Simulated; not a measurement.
`C#[C][AlH][OH]` + `C#[C][Zn][F]` → `[OH][AlH][Zn][F]` + `C#CC#C`  (formal exchange of groups at the Al–C bond)

Gas-phase electronic energies from the program, PBE0-D4/def2-TZVP geometries. CCSD(T)/CBS adds triple-zeta CCSD(T) − MP2 to the extrapolated MP2 energy (def2 sets, frozen cores). This one scheme is used for every species. DFT in def2-TZVPP. Scalar relativity is left out up to krypton. One conformer a species, not always the lowest.

```json
{"level": "PBE0", "ΔE (kJ/mol)": "30.3"}
{"level": "MP2/def2-SVP", "ΔE (kJ/mol)": "55.7"}
```

Question: What does CCSD(T)/CBS give? (An estimate is asked.)

Answer: Computed: +59.0 kJ/mol. The listed levels differ from it by -28.7, -3.3 kJ/mol.

Largest T1 diagnostic among the species: 0.017.

From r2SCAN to r2SCAN0 (25 % exact exchange), in def2-TZVPP and without D4, ΔE moves by +7.9 kJ/mol. Leaving LDA and LC-ωPBE aside and taking each functional with its dispersion term where it has one, the values, not all of them listed here, spread over 43.1 kJ/mol, from PBE-D4 to ωB97X-V. LDA lies −8.5 kJ/mol from PBE without D4.

CCSD(T)/CBS has its own doubt, a few kJ/mol, so smaller differences from it don't rank the levels.

Wall times of runs on species here (5 to 7 atoms): CCSD(T)/def2-SVP single point (2 runs), 0.7 to 2.9 s each; PBE0-D4/def2-TZVP vibrational analysis (4 runs), 24 s to 2.2 min each. They ran on 2 to 4 threads of Arm Neoverse V1 or Intel Xeon Platinum 8259CL. The hosts were shared with other jobs. The program was a development build.
